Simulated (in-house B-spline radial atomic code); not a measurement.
The outermost shell (largest non-relativistic mean radius) with and without relativity; Dirac values are averaged over j. Computed with an all-electron radial atomic-structure program (B-spline basis): non-relativistic Hartree-Fock and Dirac-Hartree-Fock, averages of the configuration (point nuclei without relativity, finite nuclei with it).

For ions that NIST doesn't list, the configuration is carried over from the isoelectronic series.

```tsv
ion	configuration	outermost shell	radius non-relativistic (bohr)	radius Dirac (bohr)	radius change (%)	level non-relativistic (eV)	level Dirac (eV)	spin-orbit splitting (eV)
K3+	[Ne] 3s2 3p4	3p	1.3018	1.3004	-0.10428	-62.507	-62.522	0.33555
Kr3+	[Ar] 3d10 4s2 4p3	?	?	?	?	?	?	?
Zr3+	[Kr] 4d1	4d	1.8238	1.8429	1.0516	-34.159	-33.691	0.14626
Ru3+	[Kr] 4d5	4d	1.4221	1.4337	0.81431	-44.656	-44.073	0.40289
At3+	[Xe] 4f14 5d10 6s2 6p2	6p	2.3519	2.2681	-3.563	-35.987	-36.972	4.2302
Fm3+	[Rn] 5f11	?	?	?	?	?	?	?
Rg3+	[Rn] 5f14 6d6 7s2	7s	2.7245	2.1999	-19.255	-31.974	-41.191	-
Fl3+	[Rn] 5f14 6d10 7s1	7s	2.6534	2.0443	-22.954	-32.616	-45.114	-
```

**Question.** Fill in the row of Kr3+.

**Answer.** outermost shell: 4p; radius non-relativistic (bohr): 1.6839; radius Dirac (bohr): 1.6755; radius change (%): -0.49985; level non-relativistic (eV): -49.211; level Dirac (eV): -49.344; spin-orbit splitting (eV): 0.88747.

**Question.** Fill in the row of Fm3+.

**Answer.** outermost shell: 6p; radius non-relativistic (bohr): 1.6634; radius Dirac (bohr): 1.5381; radius change (%): -7.5358; level non-relativistic (eV): -55.287; level Dirac (eV): -61.36; spin-orbit splitting (eV): 17.335.

Run times: 16 timed runs behind this needed 0.03 to 2.2 s of wall time each (median 0.53 s), on one thread (processor not recorded).
